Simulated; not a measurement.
The cluster IrC₆⁻. The state is a singlet with charge -1. Geometry r2SCAN-D4/def2-SVPD, basis def2-TZVPD.

```xyz
7

Ir    0.782    1.610   -1.687
C     1.245   -0.816    0.393
C     0.886    0.154   -0.497
C    -0.535    0.768   -0.637
C     0.125   -1.044    1.076
C    -1.331    0.177    0.233
C    -1.173   -0.849    1.120
```

```
run  HOMO (eV)  LUMO (eV)
  A      -0.89       1.44
  B      -2.89       3.12
  C      -0.48       1.07
  D       0.01       0.66
  E       0.08       0.74
  F      -0.12       0.77
```

In the def2 sets Ir takes a core potential; there is no spin–orbit coupling. No other spin state of charge -1 was run. Another isomer (singlet) lies 1.48 eV lower at PBE0-D4/def2-TZVPD; other spin states weren't run for this one.

**Question.** The runs used PBE, PBE0, r2SCAN, r2SCANh, revPBE, ωB97X-V. Estimate which is which.

**Answer.** A PBE0 (25 % exact exchange); B ωB97X-V (range-separated); C r2SCANh (10 % exact exchange); D PBE (0 % exact exchange); E revPBE (0 % exact exchange); F r2SCAN (0 % exact exchange). Exact exchange lowers occupied and raises empty levels; among semilocal functionals meta-GGAs tend to open the gap a little, and such runs are hard to tell apart. The gap grows from 0.65 eV (PBE) to 6.01 eV (ωB97X-V). The restricted singlet is unstable towards broken spin symmetry in Hartree–Fock (as tested in another run); at PBE0-D4/def2-TZVPD, ωB97X-V/def2-TZVPD, r2SCANh-D4/def2-TZVPD, PBE-D4/def2-TZVPD and others this wasn't settled. At PBE-D4/def2-TZVPD, revPBE-D4/def2-TZVPD the highest occupied level of the charge -1 singlet lies above zero (up to 0.08 eV). The electron is either unbound and held by the finite basis, or the level is raised by self-interaction error.

Wall time of the runs with 7 atoms in the input: revPBE-D4/def2-TZVPD single point, 3.5 s; PBE-D4/def2-TZVPD single point, 4.2 s; PBE0-D4/def2-TZVPD single point, 5.5 s; r2SCAN-D4/def2-TZVPD single point, 6.5 s; r2SCANh-D4/def2-TZVPD single point, 8 s; wB97X-V/def2-TZVPD single point, 18 s. They ran on 4 threads of Arm Neoverse V1. The times give a sense of scale, and aren't a controlled comparison. The hosts were shared, so the times are rough. The program was a development build.
